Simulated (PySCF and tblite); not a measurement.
Values are calculated unless marked as measured or tabulated.
System: C8H13 (charge +1), numbered as in [CH2:1]=[CH:2][C+:3]1[CH2:4][C@@H:5]([CH3:6])[C@@H:7]1[CH3:8].

For the shift of H on C8 from C8 to C3: electronic barrier 23.54 kcal/mol, zero-point change -0.42 kcal/mol, thermal and entropy terms at 200 K a further 0.41 kcal/mol (symmetry numbers apart). The minimum is C1, the saddle C1. Level: PBE0/pcSseg-1 + D3(BJ), IEF-PCM chloroform on GFN2-xTB stationary points, with GFN2-xTB thermal terms. Rate constants are transition-state-theory values, counting equivalent paths, without tunnelling. Run with tblite and PySCF.

Task: How many equivalent paths lead out of the minimum?

Result: 1: the symmetry number of the minimum is 1, that of the saddle displaced along its mode 1.

Task: Work out the rate at 200 K.

Result: ΔG‡ = 23.53 kcal/mol; k_B T/h = 4.2×10¹² s⁻¹; exp(−ΔG‡/RT) = 1.9×10⁻²⁶; times 1 gives k = 8.2×10⁻¹⁴ s⁻¹.

DFT energies on a tight-binding saddle of a bond shift can be off by several kcal/mol. The ion is treated without a counter-ion.

Time and hardware: the run behind this (21 atoms in its input) took 1.7 min (wall time) on one thread of Arm Neoverse V2, with a peak memory of 1.1 GiB. The host was shared with other jobs, which can slow a run.
